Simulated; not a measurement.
Molecule: Sc2Cl6, net charge 0, singlet state. SMILES: [Cl][Sc]([Cl])[Cl].[Cl][Sc]([Cl])[Cl]
Structure (B3LYP-D3(BJ)/def2-TZVP minimum search):
```
Cl
Sc 1 2.4795
Cl 2 2.2693 1 112.13
Cl 2 2.2693 3 116.72 1 131.29
Sc 1 2.4795 2 91.78 3 -113.21
Cl 5 2.2693 1 112.13 2 -113.21
Cl 5 2.2693 6 116.72 1 131.29
Cl 5 2.4795 6 112.13 7 131.29
```
Charge 0, spin multiplicity 1.

Parts of the frozen-core correlation energy in def2-QZVPP (hartree). Frozen orbitals: 48; correlated occupied orbitals by spin: 24 and 24; virtual: 534 and 534. No spin-orbit coupling. Non-relativistic.

| term | value |
|---|---|
| reference (HF) | -4277.33109 |
| MP2 opposite-spin | -1.05879 |
| MP2 same-spin | -0.34819 |
| CCSD correlation | -1.48378 |
| (T) | -0.07694 |
| T1 diagnostic | 0.012 |
| largest doubles amplitude | 0.013 |
